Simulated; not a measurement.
The same ligand exchange along the group B, Al, In.

Computed with an electronic-structure code on PBE0-D4/def2-TZVP structures; ΔE is electronic, products minus reactants. CCSD(T)/CBS is the MP2 limit (def2-TZVPP, def2-QZVPP) plus CCSD(T) − MP2 in def2-TZVPP, frozen cores. Small cases extrapolate CCSD(T) itself. DFT in def2-TZVPP. def2 core potentials past Kr. For In outer-core shells are correlated without core-valence functions, which leaves a few kJ/mol of doubt a bond. One conformer a species, not always the lowest.

| reaction | r2SCAN-D4 (kJ/mol) | CCSD(T)/CBS(def2) (kJ/mol) |
| --- | --- | --- |
| `CB(N)O` + HCl → `CB(N)Cl` + H₂O | 21 | 18 |
| `[CH3][Al]([NH2])[OH]` + HCl → `[CH3][Al]([NH2])[Cl]` + H₂O | -37 | -38 |
| `[CH3][In]([NH2])[OH]` + HCl → `[CH3][In]([NH2])[Cl]` + H₂O | -100 | -98 |

Largest T1 diagnostic: 0.015, for `[CH3][In]([NH2])[OH]`.

Extrapolated directly: `CB(N)O` + HCl → `CB(N)Cl` + H₂O.

Wall times of runs on species here: PBE0-D4/def2-TZVP vibrational analysis (8 runs), 0.8 s to 2.7 min each. They ran on 2 to 4 threads of AMD EPYC 7R13 or Arm Neoverse V2 (where recorded). Some shared hosts; development build.
